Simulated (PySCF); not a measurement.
**Predicted spectroscopic data**

Theoretical values (PySCF): GFN2-xTB structure, shieldings: GIAO PBE0/pcSseg-1. Single conformer, fast rotation and ring inversion assumed for equivalent nuclei, in vacuum, non-relativistic Hamiltonian.

Chemical shifts δ = σref − σ; $^{1}$H and $^{13}$C vs TMS, all at this level. Splittings of carbon signals by F and P are missing where no couplings were computed. Where no couplings were computed, multiplicities follow the n + 1 count of equivalent neighbours, and m marks all less simple cases (inequivalent or close neighbours, rings, F or P nearby). Shifts are as computed. Against solution values, carbons near 30 ppm lie about +3 ppm off and those near 130 ppm about +5 ppm. Of 1309 compounds with measured shifts, 239 miss one by over three times the rms of a fit or turn the order of signals round; such compounds aren't used in these exercises.

Compound 1 (C$_{5}$H$_{10}$NPSi). $^{1}$H NMR (500 MHz, computed): δ 8.94 (m, 1H), 6.59 (m, 1H), 6.50 (m, 1H), 6.12 (br s, 1H), 5.87 (m, 1H), 5.75 (br s, 1H), 5.68 (m, 2H), 1.23 (m, 2H). $^{13}$C{$^{1}$H} NMR (computed): δ 176.3 (CH), 152.3 (C), 138.4 (CH), 136.7 (CH2), 132.5 (CH2). Structure: `C=CC(=C)/C=N/[SiH2]P`.

Compound 2 (C$_{2}$H$_{7}$F$_{3}$O$_{2}$Si$_{3}$). $^{1}$H NMR (500 MHz, computed): δ 5.79 (t, 2H), 5.11 (s, 3H), 4.47 (t, 2H). $^{13}$C{$^{1}$H} NMR (computed): δ 230.9, 124.0. Structure: SMILES [SiH2]([SiH2]C(=O)C(F)(F)F)O[SiH3].

Time and hardware: of two timed runs behind this (PBE0/pcSseg-1 NMR shielding; inputs of 17 to 18 atoms), the shorter took 64 s of wall time and the longer 89 s, on one thread of Arm Neoverse N1. The hosts were shared with other jobs, which can slow a run.
